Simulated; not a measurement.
Someone proposes this structure and relaxes it. C3H12Si2 (intended: SMILES CC(C)([SiH3])[SiH3]), torsions set: H6-C1-C2-Si4 = 0 deg, Si4-C2-C3-H9 = 0 deg, Si5-C2-Si4-H12 = 120 deg.

```xyz
17

C      0.0127    -0.9102     1.3311
C      0.0913    -0.0850     0.0404
C      1.3918    -0.3942    -0.7119
Si    -1.3841    -0.4857    -1.0568
Si     0.0232     1.7488     0.4576
H     -0.8926    -1.5551     1.3274
H     -0.0342    -0.2466     2.2219
H      0.9049    -1.5658     1.4300
H      1.1758    -0.7836    -1.7306
H      1.9870    -1.1572    -0.1649
H      2.0121     0.5227    -0.8123
H     -0.9080    -1.0063    -2.3469
H     -2.2247    -1.4995    -0.4024
H     -2.1749     0.7330    -1.2848
H     -1.2299     2.0472     1.1669
H      1.1645     2.0983     1.3163
H      0.0850     2.5392    -0.7810
```
Charge 0, spin multiplicity 1.

Task: Does this structure survive relaxation with PBE0/def2-TZVP, restricted as run, and what comes out?

Result: After 27 energy evaluations the energy has fallen by 12.6 kcal/mol and the intended bonds are there. The end point (C2v): minimum. The set torsions now read -60, 60, -180°.

Final geometry:
```xyz
17

C      0.1465    -0.9425     1.2897
C      0.0901    -0.0644     0.0310
C      1.4075    -0.1705    -0.7509
Si    -1.3302    -0.6430    -1.0654
Si    -0.1873     1.7299     0.5391
H     -0.7768    -0.8931     1.8736
H      0.9690    -0.6365     1.9460
H      0.3166    -1.9931     1.0288
H      1.4050     0.4430    -1.6560
H      1.6028    -1.2054    -1.0538
H      2.2563     0.1505    -0.1365
H     -1.0989    -2.0635    -1.4552
H     -2.6292    -0.5569    -0.3434
H     -1.4154     0.1786    -2.3039
H     -1.4545     1.8758     1.3063
H      0.9432     2.1727     1.4044
H     -0.2450     2.6184    -0.6538
```

Bonds are judged by distance (1.2 times the sum of covalent radii, 1.32 for bridging hydrogen, 1.5 where pieces are held stiffly; atoms across a flat four-ring of two O, N, S or halogen bridges, and doubly bridged s-block atoms, are not joined).
